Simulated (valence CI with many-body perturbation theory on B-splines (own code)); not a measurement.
From CI to CI+MBPT in Sg64+

Computed by configuration interaction combined with many-body perturbation theory (CI+MBPT): six valence electrons over a frozen Dirac-Fock core [Kr], radial functions for each j: 7 s, 7 p, 8 d, 6 f, 4 g, 1 h, with the one-electron correlation potential Σ1 (screened to all orders), the two-electron term Σ2, the three-electron term Σ3, Breit, model QED; selected single and double excitations, second order for the rest, scaled by the run's own slope (own B-spline code, finite nucleus).

No measured spectrum was set against this ion. As an estimate, large intervals hold to a few tenths of a per cent, small ones and those within an open d or f shell to about a per cent. Among the levels kept, up to 610 cm⁻¹ of a level comes from second order outside the variational space, and about a tenth of that is noise between levels of different J, which matters for small intervals. The list stops below the first excitations out of the core. Only levels of the ground parity were solved; by the run's estimate the other parity begins above the list, which can be wrong where configurations are misplaced.

Each rung adds one term. CI alone is the Dirac-Coulomb CI over the frozen core; QED comes last and gives the full result, which names the levels. Energies are above (4d3/2^4 4d5/2^2) J=4 on the same rung, in eV.

Levels are named by their leading jj configuration (3d3/2^4 stands for four electrons in 3d with j = 3/2), which in mixed levels can hold well under half, so a name can repeat and another be missing. Letters in brackets count levels of one name in rising energy.

| Level | CI alone | Σ1 | Σ2 | Σ3 | Breit | QED | Full |
| --- | --- | --- | --- | --- | --- | --- | --- |
| (4d3/2^4 4d5/2^2) J=2 | 4.94 | 0.000 | +0.037 | -0.163 | +0.267 | -0.001 | 5.08 |
| (4d3/2^4 4d5/2^2) J=0 | 17.57 | +0.001 | +0.369 | -0.336 | +0.554 | 0.000 | 18.16 |
| (4d3/2^3 4d5/2^3) J=3 [a] | 113.13 | +0.268 | +0.610 | +0.015 | -1.532 | +0.253 | 112.75 |
| (4d3/2^3 4d5/2^3) J=4 [a] | 113.70 | +0.268 | +0.481 | +0.009 | -1.704 | +0.252 | 113.00 |
| (4d3/2^3 4d5/2^3) J=1 [a] | 116.09 | +0.268 | +0.779 | -0.085 | -1.347 | +0.250 | 115.96 |
| (4d3/2^3 4d5/2^3) J=5 | 119.86 | +0.270 | +0.217 | -0.105 | -2.084 | +0.251 | 118.41 |
| (4d3/2^3 4d5/2^3) J=6 | 120.66 | +0.271 | +0.085 | -0.115 | -2.381 | +0.251 | 118.77 |
| (4d3/2^3 4d5/2^3) J=2 [a] | 123.74 | +0.269 | +0.477 | -0.320 | -1.573 | +0.252 | 122.84 |
| (4d3/2^3 4d5/2^3) J=3 [b] | 125.08 | +0.270 | +0.366 | -0.226 | -1.730 | +0.252 | 124.01 |
| (4d3/2^3 4d5/2^3) J=0 | 129.82 | +0.269 | +0.271 | -0.296 | -1.570 | +0.249 | 128.74 |
| (4d3/2^3 4d5/2^3) J=1 [b] | 133.67 | +0.270 | +0.369 | -0.365 | -1.268 | +0.250 | 132.93 |
| (4d3/2^3 4d5/2^3) J=4 [b] | 134.69 | +0.271 | +0.292 | -0.403 | -1.780 | +0.253 | 133.32 |
| (4d3/2^3 4d5/2^3) J=3 [c] | 135.03 | +0.270 | +0.254 | -0.401 | -1.555 | +0.252 | 133.85 |
| (4d3/2^3 4d5/2^3) J=2 [b] | 135.12 | +0.272 | +0.382 | -0.389 | -1.501 | +0.254 | 134.14 |
| (4d3/2^2 4d5/2^4) J=2 | 229.76 | +0.535 | +1.358 | -0.122 | -3.098 | +0.505 | 228.94 |
| (4d3/2^2 4d5/2^4) J=0 | 230.97 | +0.534 | +1.501 | -0.081 | -2.964 | +0.501 | 230.46 |
| (4d3/2^2 4d5/2^4) J=4 | 234.30 | +0.536 | +1.089 | -0.189 | -3.488 | +0.504 | 232.75 |

The middle columns are the shifts that each term adds.

Problem. How does the ionisation energy move along the ladder, and which term matters most?

Solution. CI alone 4446.8, + Σ1 4449.7, + Σ2 4454.6, + Σ3 4454.4, + Breit 4451.6, + QED 4451.6 eV. The largest step is Σ2, 4.9 eV. NIST lists 4450 ± 24 eV (theoretical).

Run time: the calculation behind this took 16 min on one thread of Intel Xeon at 2.3 GHz. The host was shared with other jobs, which can slow a run.
